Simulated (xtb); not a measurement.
Input for xtb:
```
$ xtb mol.xyz --gfn 2 --alpb acetone --json

# file mol.xyz
7

C      0.06015742     0.70059241    -0.00131411
N      0.03966195    -0.75172453     0.00299697
H     -0.93451955     1.16943137    -0.01795391
H     -0.46398692    -1.09295311     0.81518120
H     -0.43905591    -1.09816464    -0.82195807
H      0.58603787     1.04291425     0.88931393
H      0.61294631     1.03728935    -0.87767727
```

Task: Estimate the partial charges in atom order that GFN2-xTB with ALPB(acetone) run with xtb returns for this input.

Result: C1 -0.02, N2 -0.36, H3 0.01, H4 0.15, H5 0.15, H6 0.04, H7 0.04

Task: What HOMO-LUMO gap does GFN2-xTB with ALPB(acetone) give?

Result: 11.58 eV

Task: Give the dipole moment at the level GFN2-xTB with ALPB(acetone).

Result: 1.49 D

Task: Predict the total energy from GFN2-xTB with ALPB(acetone).

Result: -7.591370 Ha
